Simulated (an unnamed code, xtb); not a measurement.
Breaking the Ga1–H2 bond in ClGaH2 (SMILES [Cl][GaH2]) (multiplicity 1 held, fragments rigid). Energies count from the point at 1.557 Å.
Geometry at that point (charge 0, multiplicity 1):
```xyz
4

Ga    -0.0029    -0.2319    -0.6712
H     -1.4091    -0.3118    -1.3346
H      1.3979    -0.5822    -1.2533
Cl     0.0059     0.4754     1.3761
```

| level | energy at R = 4.982 Å (eV) | cost |
|---|---|---|
| GFN2-xTB | 3.761 | - |
| R-HF/def2-SVP | 6.964 | - |
| U-HF/def2-SVP | 2.800 | - |
| R-MP2/def2-SVP | 4.778 | - |
| U-MP2/def2-SVP | 3.355 | - |
| R-SCS-MP2/def2-SVP | 4.399 | - |
| U-SCS-MP2/def2-SVP | 3.462 | - |
| R-CCSD/def2-SVP | 3.822 | - |
| U-CCSD/def2-SVP | 3.478 | - |
| R-CCSD(T)/def2-SVP | 3.213 | - |
| U-CCSD(T)/def2-SVP | 3.476 | - |
| R-CCSDT/def2-SVP | 3.499 | - |
| R-CCSDT(Q)/def2-SVP | 3.475 | - |
| CASSCF(2,2)/def2-SVP | 3.236 | - |
| SC-NEVPT2 on CASSCF(2,2)/def2-SVP | 3.365 | ×1 |
| FIC-NEVPT4(SD) on CASSCF(2,2)/def2-SVP | 3.479 | ×1 |
| FIC-MRCISD on CASSCF(2,2)/def2-SVP | 3.483 | - |
| FIC-MRCISD+Q on CASSCF(2,2)/def2-SVP | 3.499 | ×1 |

The rows run from 2.800 (U-HF/def2-SVP) to 6.964 eV (R-HF/def2-SVP). In def2-SVP the value moves R-HF 6.964, R-MP2 4.778, R-CCSD 3.822, R-CCSD(T) 3.213, a shift of -3.751 from R-HF to R-CCSD(T). At this distance restricted CCSD ends too high and restricted CCSD(T) too low (U-CCSD(T) gives 3.476, R-CCSDT(Q) 3.475 and FIC-MRCISD+Q 3.499 eV): this is a failure of these methods on a closed-shell reference, and neither value is the bond's true energy.

R- and RO- levels are restricted; in cc, def2 and unpolarised 6-31G sets they are followed outwards from rest. Unrestricted levels (U-) break spin symmetry where that is lower. Active spaces are followed from a long bond inwards. Levels need not reach the same state.

Frozen-core correlation. Filled d and f shells under p-block atoms count as core.

Doubts at one or more of the structures used: a restricted determinant that unrestricted orbitals would lower (R-HF/def2-SVP, R-MP2/def2-SVP, R-SCS-MP2/def2-SVP, R-CCSD/def2-SVP, R-CCSD(T)/def2-SVP, R-CCSDT/def2-SVP, R-CCSDT(Q)/def2-SVP); a spin-contaminated determinant (U-HF/def2-SVP, U-MP2/def2-SVP, U-SCS-MP2/def2-SVP, U-CCSD/def2-SVP, U-CCSD(T)/def2-SVP); other coupled-cluster roots lie near (R-CCSD/def2-SVP, R-CCSD(T)/def2-SVP, R-CCSDT/def2-SVP, R-CCSDT(Q)/def2-SVP); T1 above 0.05 (R-CCSD/def2-SVP, R-CCSD(T)/def2-SVP, R-CCSDT/def2-SVP, R-CCSDT(Q)/def2-SVP).

Programs: unnamed code (Gaussian basis) for Hartree–Fock, density functionals and correlated methods; xtb for the GFN methods.  The GFN methods have no spin term and hold the electronic entropy of 300 K.

Costs are rough ratios of core time to SC-NEVPT2 on CASSCF(2,2)/def2-SVP (about 2.2 s over the structures, on one shared machine); a dash marks a level with no comparable run of its own.

The unnamed code is an electronic-structure program.
